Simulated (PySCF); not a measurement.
Several structures and their simulated spectra, in scrambled order.

A. `O=C(O)[C@]12C=C[C@H](C=C1)O2`
B. `CC#C/C=C(/C=O)C(=O)O`
C. SMILES CC(/C(C)=C(/[SiH3])C(=O)Cl)C
D. SMILES C=C[Si]1(F)OC(=O)C(=O)O1
E. `c1(C=C)c[pH]c(C)c1`

Spectrum 1. $^{1}$H NMR (400 MHz, computed): δ 4.33 (s, 3H), 2.91 (sept, 1H), 1.83 (s, 3H), 1.18 (d, 6H). $^{13}$C{$^{1}$H} NMR (computed): δ 182.1 (C), 169.4 (C), 130.7 (C), 41.5 (CH), 22.0 (CH3), 18.1 (CH3).

Spectrum 2. $^{1}$H NMR (400 MHz, computed): δ 7.54 (m, 2H), 7.42 (m, 2H), 6.56 (br s, 1H), 5.40 (m, 1H). $^{13}$C{$^{1}$H} NMR (computed): δ 177.1 (C), 158.3 (CH), 155.8 (CH), 94.8 (C), 86.1 (CH).

Spectrum 3. $^{1}$H NMR (400 MHz, computed): δ 7.38 (m, 1H), 6.86 (m, 1H), 6.41 (m, 1H), 5.81 (m, 1H), 5.54 (m, 1H), 5.01 (m, 1H), 2.46 (m, 3H). $^{13}$C{$^{1}$H} NMR (computed): δ 159.6 (C), 159.1 (C), 141.8 (CH), 138.7 (CH), 137.0 (CH), 120.6 (CH2), 21.6 (CH3).

Spectrum 4. $^{1}$H NMR (400 MHz, computed): δ 7.15 (m, 1H), 6.56 (m, 1H), 6.08 (m, 1H). $^{13}$C{$^{1}$H} NMR (computed): δ 156.5 (C), 156.4 (CH2), 127.1 (CH).

Spectrum 5. $^{1}$H NMR (400 MHz, computed): δ 10.38 (s, 1H), 7.61 (s, 1H), 6.26 (br s, 1H), 2.63 (s, 3H). $^{13}$C{$^{1}$H} NMR (computed): δ 193.2 (CH), 168.6 (C), 147.8 (CH), 145.2 (C), 137.8 (C), 89.0 (C), 8.6 (CH3).

- structure optimised with GFN2-xTB
- σ from GIAO-PBE0/pcSseg-1
- run in PySCF 2.14.0 with density-fitted response routines
- gas phase, non-relativistic, averaged over atoms made equivalent by symmetry, fast rotation or ring inversion, one computed conformer

Shifts are taken against calculated references (same method and geometry level): $^{1}$H and $^{13}$C vs TMS. Splittings of carbon signals by F and P are missing where no couplings were computed. Where no couplings were computed, multiplicities follow the n + 1 count of equivalent neighbours, and m marks all less simple cases (inequivalent or close neighbours, rings, F or P nearby). Acid and N–H amide carbonyl carbons lie up to 10 ppm further downfield in solution (hydrogen bonding). Shifts are as computed. Against solution values, carbons near 30 ppm lie about +3 ppm off and those near 130 ppm about +5 ppm; carbons on Cl a further +6 ppm. Of 1211 compounds with measured shifts, 218 miss one by over three times the rms of a fit or turn the order of signals round; such compounds aren't used in these exercises. Carbons bonded to Cl come out too deshielded. OH and NH positions are gas-phase values without hydrogen bonding to other molecules.

Task: Match each spectrum to its structure.

Result: 1–C, 2–A, 3–E, 4–D, 5–B.

- Spectrum 1 (C): 6 $^{13}$C signals; δC 169.4 is a β carbon of a C=C–C=O unit; δC 130.7 is an α carbon of a C=C–C=O unit.
- Spectrum 2 (A): 5 $^{13}$C signals; δC 177.1 is a carboxylic acid carbon; δC 158.3 is an alkene CH.
- Spectrum 3 (E): 7 $^{13}$C signals; δC 141.8 is an alkene CH; δC 120.6 is a terminal =CH2 carbon.
- Spectrum 4 (D): 3 $^{13}$C signals; δC 156.4 is a terminal =CH2 carbon; δC 127.1 is an alkene CH.
- Spectrum 5 (B): 7 $^{13}$C signals; δC 193.2 is an aldehyde carbonyl carbon; δC 168.6 is a carboxylic acid carbon.

Time and hardware: 5 timed runs behind this (PBE0/pcSseg-1 NMR shielding; inputs of 13 to 23 atoms) took 20 s to 2.7 min of wall time each (median 68 s), on one thread of various AMD EPYC, Arm Neoverse and Intel Xeon processors (where recorded). Some hosts were shared with other jobs, which can slow a run.
